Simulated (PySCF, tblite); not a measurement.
Isomers of C7H9O2 (doublet state). Computed with GFN2-xTB (tblite): harmonic, unscaled wavenumbers at the GFN2-xTB geometry, gas phase. The method is semi-empirical: single wavenumbers can be off by several per cent or more. One conformer each. Open shells enter through the occupations alone, without spin polarisation, and single modes of such species can be off by tens of per cent.

Electronic energies: B3LYP/pcH-1 single points on the GFN2-xTB geometries (PySCF, gas phase).

```csv
SMILES,"electronic energy, lowest = 0 (kcal/mol)"
C=C[C]1[C@@H](C)[C@@H]1OC=O,16.4
C=[C][C@](C)(C=C)C(=O)O,18.3
[H]/[C]=C(/C)[C@@H]1COCC1=O,29.6
C=C[C@@H]1[CH][C@@H]1OC(C)=O,24.7
CCC(=O)C(=O)[C]1CC1,15.7
[CH2]OC(=O)/C=C/C(=C)C,0.0
```

Question: How do GFN2-xTB zero-point energies change the relative energies?

Answer: 
| SMILES | ZPE (kcal/mol) | of it from modes above 1550 cm⁻¹ | electronic (kcal/mol) | with ZPE, lowest = 0 (kcal/mol) | lowest mode (cm⁻¹) | rings |
| --- | --- | --- | --- | --- | --- | --- |
| [CH2]OC(=O)/C=C/C(=C)C | 86.6 | 46.8 | 0.0 | 0.0 | 51 | 0 |
| CCC(=O)C(=O)[C]1CC1 | 87.7 | 43.9 | 15.7 | 16.9 | 32 | 1 |
| C=C[C]1[C@@H](C)[C@@H]1OC=O | 87.4 | 43.8 | 16.4 | 17.2 | 18 | 1 |
| C=[C][C@](C)(C=C)C(=O)O | 86.3 | 47.3 | 18.3 | 18.1 | 35 | 0 |
| C=C[C@@H]1[CH][C@@H]1OC(C)=O | 87.1 | 44.4 | 24.7 | 25.2 | 23 | 1 |
| [H]/[C]=C(/C)[C@@H]1COCC1=O | 88.1 | 43.7 | 29.6 | 31.2 | 67 | 1 |

The zero-point energies span 1.8 kcal/mol, from `C=[C][C@](C)(C=C)C(=O)O` to `[H]/[C]=C(/C)[C@@H]1COCC1=O`. The order is unchanged.

Question: And how do the electronic energies of GFN2-xTB itself compare?

Answer: `[CH2]OC(=O)/C=C/C(=C)C` 0.0; `CCC(=O)C(=O)[C]1CC1` 5.7; `C=C[C]1[C@@H](C)[C@@H]1OC=O` 1.9; `C=[C][C@](C)(C=C)C(=O)O` 18.1; `C=C[C@@H]1[CH][C@@H]1OC(C)=O` 13.4; `[H]/[C]=C(/C)[C@@H]1COCC1=O` 11.0 kcal/mol, lowest = 0. Against the energies above, taken from the same isomer `[CH2]OC(=O)/C=C/C(=C)C`, the largest difference is 18.6 kcal/mol.

Question: What do entropy and thermal enthalpy add at 298.15 K and 1 bar (rigid rotor, harmonic oscillator, one conformer each)?

Answer: 
| SMILES | point group | symmetry number | S (cal/(mol K)) | H − H(0) (kcal/mol) | ZPE + H − H(0) − TS (kcal/mol) |
| --- | --- | --- | --- | --- | --- |
| [CH2]OC(=O)/C=C/C(=C)C | Cs | 1 | 100.5 | 7.10 | 63.7 |
| CCC(=O)C(=O)[C]1CC1 | C1 | 1 | 102.3 | 7.00 | 64.2 |
| C=[C][C@](C)(C=C)C(=O)O | C1 | 1 | 102.7 | 7.32 | 63.0 |
| [H]/[C]=C(/C)[C@@H]1COCC1=O | C1 | 1 | 94.8 | 6.38 | 66.3 |

S holds R ln(2S + 1) for the spin.

Not tabulated: `C=C[C]1[C@@H](C)[C@@H]1OC=O` (lowest mode only 18 cm⁻¹); `C=C[C@@H]1[CH][C@@H]1OC(C)=O` (lowest mode only 23 cm⁻¹).

Wall-clock times with 18 atoms in the input: PySCF (6 runs), 59 s to 2.3 min each. They ran on one thread of various AMD EPYC and Arm Neoverse processors. The hosts were shared with other jobs, which can slow a run.
